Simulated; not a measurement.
Results of a calculation; reference values are marked as such.
Species: Lr II. Configuration: [Rn] 5f14 7s2 (the NIST ground configuration). Level of theory: scalar-relativistic Kohn-Sham, PBE, spin-polarised, spherical densities, finite nucleus; Fermi nuclear charge, rms radius 5.95 fm (estimated from 0.836 A^(1/3) + 0.57 fm) (a radial shooting solver on a logarithmic mesh with Libxc functionals).

Normalised radial functions P(r) = r R(r), r in bohr:

r	6s	6p	7s
0.002362	0.1458	0.0132	0.0474
0.003253	0.1562	0.0214	0.0508
0.004444	0.1559	0.0337	0.0507
0.00612	0.1379	0.0526	0.0449
0.00836	0.0951	0.0788	0.0309
0.01151	0.0200	0.1138	0.0065
0.01573	-0.0790	0.1515	-0.0257
0.02166	-0.1811	0.1804	-0.0589
0.02959	-0.2291	0.1741	-0.0745
0.04043	-0.1614	0.1031	-0.0524
0.05567	0.0482	-0.0466	0.0159
0.07606	0.2748	-0.2065	0.0895
0.1047	0.2732	-0.2320	0.0885
0.1431	-0.0789	-0.0104	-0.0266
0.1971	-0.4302	0.2990	-0.1398
0.2692	-0.1869	0.2645	-0.0570
0.3707	0.4759	-0.2114	0.1577
0.5065	0.5169	-0.5029	0.1545
0.6975	-0.3469	-0.0771	-0.1405
0.9529	-1.0631	0.6461	-0.3125
1.312	-0.9762	0.9653	-0.0837
1.793	-0.4866	0.7463	0.3453
2.449	-0.1379	0.3625	0.6263
3.373	-0.0193	0.1057	0.5941
4.608	-0.0012	0.0175	0.3491
6.345	0.0000	0.0012	0.1194
8.669	0.0000	0.0000	0.0217

6s: eigenvalue -78.662 eV, 5 radial nodes at r = 0.0123, 0.0524, 0.135, 0.295, 0.625 bohr, <r> = 1.17 bohr, 90 % of the charge inside 1.67 bohr. 6p: eigenvalue -37.779 eV, 4 radial nodes at r = 0.0510, 0.145, 0.327, 0.721 bohr, <r> = 1.50 bohr, 90 % of the charge inside 2.18 bohr. 7s: eigenvalue -11.441 eV, 6 radial nodes at r = 0.0123, 0.0523, 0.135, 0.293, 0.609, 1.40 bohr, <r> = 3.18 bohr, 90 % of the charge inside 4.61 bohr.

The calculation behind this took 0.51 s of wall time on one thread (processor not recorded).
